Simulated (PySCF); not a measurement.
**Electric field gradients and quadrupole coupling constants**

C₅H₆N₂OS.
Geometry (GFN2-xTB, Å), atoms numbered from 1 in this order:
```
atom  x, y, z in Å
C1    -2.532    0.699   -0.381
C2    -1.923   -0.648   -0.236
S3    -2.793   -2.023   -0.139
C4    -0.484   -0.691   -0.185
N5     0.323    0.338   -0.258
C6     1.555   -0.223   -0.163
C7     2.812    0.549   -0.197
N8     1.501   -1.526   -0.040
O9     0.190   -1.841   -0.052
H10   -3.615    0.623   -0.415
H11   -2.163    1.174   -1.290
H12   -2.228    1.334    0.451
H13    2.802    1.296    0.594
H14    2.896    1.070   -1.149
H15    3.654   -0.123   -0.067
```

Field gradients from the PBE0/pcSseg-1 density (PySCF, non-relativistic), principal values in atomic units, ordered |Vxx| ≤ |Vyy| ≤ |Vzz|:

```csv
atom,Vxx,Vyy,Vzz
S3,1.1545,2.0728,-3.2273
N5,0.3904,0.5411,-0.9315
N8,0.0560,1.1647,-1.2207
O9,-0.7950,-0.9357,1.7306
```

**Question.** Find the asymmetry η = (Vxx − Vyy)/Vzz and the couplings χ = eQV/h (234.96 MHz × Q in barn × V in au), with Q(33S) = −0.0678 b, Q(14N) = 0.02044 b, Q(17O) = −0.0256 b.

**Answer.** 
```csv
atom,environment,nucleus,η,χzz (MHz),χxx (MHz),χyy (MHz)
S3,thiocarbonyl sulfur,33S,0.28,51.41,-18.39,-33.02
N5,pyridine-type nitrogen,14N,0.16,-4.474,1.875,2.599
N8,pyridine-type nitrogen,14N,0.91,-5.86,0.27,5.59
O9,ring oxygen,17O,0.08,-10.41,4.78,5.63
```

At N8 η is above 0.9: Vyy and Vzz are nearly equal in size and opposite in sign, so a small change could swap them and flip the sign of χzz. 

**Question.** What is Vzz at S3 in SI units (1 au = 9.71736 × 10²¹ V/m²)?

**Answer.** -3.2273 au = -31.361 × 10²¹ V/m².

**Question.** What couplings would deuterons (Q(2H) = 0.00286 b) have in place of the hydrogens, at this geometry?

**Answer.** 
```tsv
atom	bonded to	bond length (Å)	Vzz (au)	η	χzz (kHz)
H10	C1	1.086	0.3103	0.03	209
H11	C1	1.090	0.3079	0.05	207
H12	C1	1.090	0.3079	0.05	207
H13	C7	1.088	0.3105	0.03	209
H14	C7	1.088	0.3102	0.03	208
H15	C7	1.085	0.3131	0.03	210
```

One conformer (not necessarily the lowest) at the GFN2-xTB geometry, without solvent, vibrations or thermal averaging. GFN2-xTB bond lengths can be off by several hundredths of an ångström, more for odd bonds, and the gradients follow them. These gradients aren't converged with respect to the basis.

These values come from a run that also computed NMR shieldings. Hardware: x86-64 server, one thread, no GPU, shared host. Cost: 40 s wall.
